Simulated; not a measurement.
Results of a calculation; reference values are marked as such.
Q: These are the eigenvalues of the occupied orbitals of an atom or ion with whole-number occupations (Ry). Level of theory: Dirac Kohn-Sham, exchange-only PBE, spin-unpolarised, spherical densities, point nucleus (a radial shooting solver on a logarithmic mesh with Libxc functionals).

1s1/2: -14918.33
2s1/2: -3060.236
2p1/2: -2962.845
2p3/2: -2072.938
3s1/2: -822.3590
3p1/2: -779.9141
3p3/2: -563.8320
3d3/2: -506.0451
3d5/2: -470.3662
4s1/2: -236.7909
4p1/2: -216.9287
4p3/2: -154.9989
4d3/2: -126.7844
4d5/2: -117.0893
4f5/2: -80.11087
4f7/2: -77.24203
5s1/2: -62.41730
5p1/2: -53.67754
5p3/2: -35.72057
5d3/2: -23.77148
5d5/2: -21.28921
6s1/2: -11.70562
6p1/2: -8.53227
5f5/2: -7.12039
5f7/2: -6.57965
6p3/2: -4.63392
6d3/2: -1.16846
7s1/2: -0.92226
6d5/2: -0.85717
7p1/2: -0.30628

Which element is it, and in what charge state? The configuration may be excited. Open shells, if any, fill j = l - 1/2 first.

A: Z = 114, flerovium, charge 0: Fl in [Rn] 5f14 6d10 7s2 7p2. The list shows which subshells hold electrons but not how many an open one holds; the 1s level, -7459.2 hartree, gives Z - s = 122.1 by -(Z - s)^2/2, which with screening and relativity narrows Z to a few neighbours, and the depths of the outer levels then fix element, charge and occupations together.

Time and hardware: the calculation behind this took 0.25 s (wall time) on one thread of Arm Neoverse V2. The host was shared with other jobs, which can slow a run.
